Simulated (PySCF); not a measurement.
Cl₃Si, doublet, geometry from GFN2-xTB; PySCF with MP2/STO-3G.

A correct input:

The PySCF input:
```python
from pyscf import gto, scf, mp

mol = gto.Mole()
mol.atom = '''
    Si    0.305349    0.301083    0.303222
    Cl   -0.851349   -0.875891    1.477321
    Cl    1.471334   -0.855542   -0.881862
    Cl   -0.871449    1.483482   -0.845170
'''
mol.basis = 'sto-3g'
mol.charge = 0
mol.spin = 1
mol.verbose = 5
mol.build()

mf = scf.UHF(mol)
mf.kernel()

pt = mp.MP2(mf)
pt.kernel()
print('E(MP2) = %.10f' % pt.e_tot)
mf.analyze()
```

It converges to -1649.50045 Eh.

Edit:
```diff
 mf = scf.UHF(mol)
+mf.max_cycle = 2
 mf.kernel()
```

**Question.** What does the program do after this edit?

**Answer.** max_cycle is too small for the SCF. The run doesn't converge: `SCF not converged.`.

Edit:
```diff
 '''
-mol.basis = 'sto-3g'
+mol.basis = 'sto-g'
 mol.charge = 0
```

**Question.** What happens when this is run?

**Answer.** The basis name is misspelt as sto-g. The program stops before any SCF cycle: `pyscf.lib.exceptions.BasisNotFoundError: sto-g`.

Edit:
```diff
 mol.atom = '''
-    Si    0.305349    0.301083    0.303222
-    Cl   -0.851349   -0.875891    1.477321
-    Cl    1.471334   -0.855542   -0.881862
-    Cl   -0.871449    1.483482   -0.845170
+Si    0.30534902    0.30108305    0.30322167
+Cl   -0.85134863   -0.87589088    1.47732074
+Cl    1.47133362   -0.85554212   -0.88186222
+Cl   -0,87144888    1.48348225   -0.84517049
 '''
```

**Question.** What happens when this is run?

**Answer.** A coordinate of atom 4 has a decimal comma. The run ends without an error, but with the wrong result: -1649.41650 Eh against -1649.50045 Eh for the correct input (52.68 kcal/mol). Signs: nuclear repulsion 170.57 Eh in place of 325.14 Eh; MP2 correlation energy -0.0410 Eh in place of -0.0411 Eh.

Edit:
```diff
 mol.atom = '''
-    Si    0.305349    0.301083    0.303222
-    Cl   -0.851349   -0.875891    1.477321
-    Cl    1.471334   -0.855542   -0.881862
-    Cl   -0.871449    1.483482   -0.845170
+Si    0.30534902    0.30108305    0.30322167
+Cl   -0.85134863   -0.87589088    1.47732074
+Cl    1.47133362   -0.85554212   -0.88186222
+Cl   -0.87144888    1.48348225
 '''
```

**Question.** Predict the outcome of the edited job.

**Answer.** The z coordinate of atom 4 was lost. The program stops before any SCF cycle: `ValueError: Coordinates error in Cl   -0.87144888    1.48348225`.
